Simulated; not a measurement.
Consider the formal exchange of groups at a C–O bond: `BO[CH2][GeH3]` + `FBS` → `FB(S)[CH2][GeH3]` + `BO`.

Calculated with an electronic-structure code (gas phase, PBE0-D4/def2-TZVP geometries, no zero-point term in ΔE). CCSD(T)/CBS adds triple-zeta CCSD(T) − MP2 to the extrapolated MP2 energy (def2 sets, frozen cores). This one scheme is used for every species. DFT in def2-TZVPP. For Ge outer-core shells are correlated without core-valence functions, which leaves a few kJ/mol of doubt a bond. Scalar relativity is left out up to krypton. Each species was taken in one conformer, which may not be the lowest.

| level | ΔE (kJ/mol) |
| --- | --- |
| PBE0-D4 | -126.5 |
| ωB97M-V | -124.6 |
| SCS-MP2/def2-TZVPP | -124.2 |
| CCSD(T)/def2-TZVPP | -124.4 |

Question: What does CCSD(T)/CBS give? (Estimate.)

Answer: The calculation gave: -126.1 kJ/mol. The listed levels differ from it by -0.4, 1.5, 1.9, 1.7 kJ/mol.

Largest T1 diagnostic among the species: 0.014.

In def2-TZVPP, CCSD(T) changes the Hartree–Fock value by −9.6 kJ/mol (the triples alone add −0.5 kJ/mol) and MP2 changes it by −18.2 kJ/mol. The D4 term adds −4.7 kJ/mol with B3LYP and −2.7 kJ/mol with PBE0; it sums over pairs of atoms, weighted by their polarisabilities, and B3LYP, whose exchange is more repulsive, gets the larger term.

B3LYP here is the variant with VWN-RPA as its local correlation; programs differ in this.

CCSD(T)/CBS has its own doubt, a few kJ/mol and more with outer-core shells, so smaller differences from it don't rank the levels.

Wall-clock times of runs on species here (5 to 11 atoms): PBE0-D4/def2-TZVPP single point (4 runs), 0.65 to 7 s each; wB97M-V/def2-TZVPP single point (4 runs), 2.2 to 26 s each; PBE0-D4/def2-TZVP relaxation (4 runs), 3.8 s to 1.8 min each; CCSD(T)/def2-TZVPP single point (4 runs), 2.5 s to 8.9 min each. They ran on 2 to 4 threads of Arm Neoverse N1 or Arm Neoverse V1 (where recorded). Some hosts were shared, so the times are rough. The program was a development build.
